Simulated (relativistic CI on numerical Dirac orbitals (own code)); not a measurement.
## Lr4+ (5f13) in a crystal field

Calculated by Dirac-Coulomb-Breit CI, KLI orbitals optimised for each configuration, QED by a radiative potential, valence Slater integrals scaled by 0.7, one configuration in a parametric crystal field (own radial code).

Field parameters in Wybourne normalisation; cubic f-shell fields have B⁴₄ = √(5/14) B⁴₀ and B⁶₄ = −√(7/2) B⁶₀. The field is a parameter set, without covalency.

S is read from ⟨S²⟩ = S(S + 1).

Powder χT (cm³ K mol⁻¹) by Van Vleck's formula, with temperature-independent terms:

| Field | 2 K | 5 K | 10 K | 20 K | 50 K | 100 K | 200 K | 300 K |
| --- | --- | --- | --- | --- | --- | --- | --- | --- |
| C2v, B20 = 1230, B22 = 340, B40 = 2290, B42 = -1840, B44 = -1430, B60 = 40, B62 = 0, B64 = -1550, B66 = 160 cm⁻¹ | 1.18 | 1.2 | 1.22 | 1.27 | 1.41 | 1.63 | 1.93 | 2.1 |
| D3d, B20 = -10, B40 = -3250, B43 = -1700, B60 = 2230, B63 = -2150, B66 = -160 cm⁻¹ | 0.752 | 0.759 | 0.772 | 0.797 | 0.872 | 0.997 | 1.25 | 1.49 |
| D3h, B20 = 3510, B40 = -660, B60 = -600, B66 = 2670 cm⁻¹ | 1.37 | 1.41 | 1.48 | 1.61 | 1.96 | 2.21 | 2.34 | 2.39 |
| D4h, B20 = 4300, B40 = 7890, B44 = -3720, B60 = 2290, B64 = -2390 cm⁻¹ | 1.36 | 1.36 | 1.37 | 1.38 | 1.41 | 1.45 | 1.55 | 1.64 |
| Oh, B40 = 6120, B60 = 2600 cm⁻¹ | 0.67 | 0.674 | 0.681 | 0.695 | 0.738 | 0.808 | 0.948 | 1.09 |
| Oh, B40 = -1440, B60 = -2640 cm⁻¹ | 0.904 | 0.913 | 0.928 | 0.96 | 1.05 | 1.21 | 1.5 | 1.73 |

Task: For D3d, B20 = -10, B40 = -3250, B43 = -1700, B60 = 2230, B63 = -2150, B66 = -160 cm⁻¹: what effective moment follows at 300 K?

Result: μ_eff = √(8χT) = 3.45 μB. The LS value g√(J(J + 1)) of the free ion's ²F°7/2 level is 4.54 μB.
